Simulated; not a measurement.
Consider the ligand exchange at the Al–O bond: `B[O][AlH][CH3]` + H₂Te → `[CH3][AlH][TeH]` + `BO`.

Computed with an electronic-structure code on PBE0-D4/def2-TZVP structures; ΔE is electronic, products minus reactants. CCSD(T)/CBS is the MP2 limit (def2-TZVPP, def2-QZVPP) plus CCSD(T) − MP2 in def2-TZVPP, frozen cores. This one scheme is used for every species. DFT in def2-TZVPP. Elements past krypton have def2 core potentials. For Te outer-core shells are correlated without core-valence functions, which leaves a few kJ/mol of doubt a bond. One conformer a species, not always the lowest.

`B[O][AlH][CH3]`:

```xyz
10

B     0.243    0.230    2.395
O     0.085    0.456    1.094
Al   -0.117    0.745   -0.560
C    -0.135   -0.761   -1.781
H    -0.724    0.049    3.091
H     1.352    0.205    2.867
H    -0.277    2.261   -0.975
H     0.013   -1.715   -1.269
H     0.647   -0.658   -2.540
H    -1.086   -0.813   -2.322
```

H₂Te:

```xyz
3

Te    0.208   -0.566    0.491
H     1.026    0.464   -0.515
H    -1.234    0.102    0.024
```

`[CH3][AlH][TeH]`:

Cartesian coordinates in Å:
```
C -0.278 -0.268 -1.397
Al 0.182 0.452 0.352
Te 0.024 -1.075 2.366
H -1.102 0.300 -1.841
H -0.573 -1.319 -1.363
H 0.571 -0.178 -2.083
H 0.651 1.946 0.594
H 0.525 0.143 3.372
```

`BO`:

Z-matrix (Å, degrees):
```
B
O 1 1.348
H 1 1.196 2 116.8
H 1 1.202 2 120.7 3 -180.0
H 2 0.961 1 113.5 3 180.0
```

| level | ΔE (kJ/mol) | difference from CCSD(T)/CBS |
| --- | --- | --- |
| LDA (SPW92) | 10.0 | -2.8 |
| revPBE-D4 | 6.6 | -6.2 |
| r2SCAN-D4 | 16.0 | 3.2 |
| B97M-V | 29.7 | 16.9 |
| r2SCANh-D4 | 15.0 | 2.2 |
| r2SCAN0-D4 | 13.7 | 0.9 |
| ωB97M-V | 19.3 | 6.5 |
| B2PLYP | 22.2 | 9.4 |
| revPBE | 6.3 | -6.5 |
| BHLYP | 27.5 | 14.7 |
| HF/def2-SVP | 24.7 | 11.9 |
| MP2/def2-SVP | 14.9 | 2.1 |
| CCSD(T)/def2-SVP | 17.0 | 4.2 |
| CCSD/def2-TZVPP | 20.2 | 7.4 |
| CCSD(T)/def2-TZVPP | 17.0 | 4.2 |
| HF/CBS(def2) | 31.1 | 18.3 |
| CCSD(T)/CBS | 12.8 | 0 |

Largest T1 diagnostic among the species: 0.014.

At CCSD(T), def2-SVP lies +4.2 kJ/mol from the extrapolated value and def2-TZVPP +4.2 kJ/mol. Leaving LDA and LC-ωPBE aside and taking each functional with its dispersion term where it has one, the values, not all of them listed here, spread over 25.0 kJ/mol, from HSE06-D4 to B97M-V. LDA lies +3.0 kJ/mol from PBE without D4. In def2-TZVPP, CCSD(T) changes the Hartree–Fock value by −11.4 kJ/mol (the triples alone add −3.2 kJ/mol) and MP2 changes it by −16.8 kJ/mol.

CCSD(T)/CBS has its own doubt, a few kJ/mol and more with outer-core shells, so smaller differences from it don't rank the levels.

Wall-clock times of runs on species here (3 to 10 atoms): HSE06-D4/def2-TZVPP single point (2 runs), 0.35 to 0.86 s each; PBE-D4/def2-TZVPP single point (4 runs), 0.3 to 3.1 s each; r2SCANh-D4/def2-TZVPP single point (4 runs), 0.5 to 5.5 s each; B97M-V/def2-TZVPP single point (4 runs), 0.9 to 12 s each; CCSD(T)/def2-QZVPP single point (2 runs), 3 to 37 s each; PBE0-D4/def2-TZVP vibrational analysis (4 runs), 1.5 s to 2.2 min each. They ran on 2 threads of Arm Neoverse V1 or Arm Neoverse V2 (where recorded). Some hosts were shared, so the times are rough. The program was a development build.
